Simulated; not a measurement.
The ruthenium ion Ru3+, 41 electrons, occupied as [Kr] 4d5. All-electron calculation, scalar-relativistic Kohn-Sham, PBE, spin-polarised, spherical densities, point nucleus; open shells are filled with parallel spins first (spin-orbit coupling, left out, can overturn this in heavy ions). Program: a radial shooting solver on a logarithmic mesh with Libxc functionals.

Radial electron density D(r) = 4 pi r^2 rho(r):

r (bohr),D(r) (e/bohr),spin D(r)
0.003064,6.820,-0.000282
0.00351,8.482,-0.000350
0.004054,10.62,-0.000437
0.004644,13.04,-0.000536
0.005363,16.08,-0.000659
0.006145,19.42,-0.000795
0.007097,23.47,-0.000958
0.008196,27.99,-0.00114
0.00939,32.61,-0.00133
0.01084,37.73,-0.00153
0.01242,42.55,-0.00173
0.01435,47.32,-0.00194
0.01644,51.17,-0.00212
0.01898,54.18,-0.00231
0.02175,55.71,-0.00247
0.02512,55.78,-0.00264
0.02878,54.47,-0.00278
0.03324,52.07,-0.00285
0.03808,49.61,-0.00264
0.04397,47.84,-0.00161
0.05079,48.01,0.00139
0.05818,50.58,0.00797
0.0672,55.70,0.0224
0.07698,61.72,0.0480
0.08891,67.34,0.0947
0.1019,69.82,0.165
0.1176,67.97,0.274
0.1348,62.17,0.411
0.1557,53.94,0.584
0.1783,47.39,0.755
0.2059,44.73,0.905
0.2378,47.09,0.972
0.2725,51.60,0.917
0.3147,54.48,0.716
0.3605,52.09,0.428
0.4164,43.63,0.123
0.477,32.60,-0.0218
0.5509,21.92,0.129
0.6312,15.63,0.640
0.729,13.40,1.54
0.8351,13.69,2.57
0.9645,14.03,3.52
1.105,12.98,4.03
1.276,10.43,4.01
1.474,7.295,3.45
1.689,4.632,2.63
1.95,2.554,1.72
2.234,1.310,1.01
2.58,0.5745,0.494
2.956,0.2327,0.214
3.414,0.07563,0.0728
3.911,0.02139,0.0210
4.517,0.004320,0.00429
5.175,0.0007130,0.000711

D(r) has 4 maxima, at r = 0.0236, 0.104, 0.317, 0.942 bohr, and minima at 0.0469, 0.206, 0.753 bohr, inside which lie 2.02, 11.11, 29.16 electrons.

Time and hardware: the run behind this took 0.24 s (wall time) on one thread (processor not recorded).
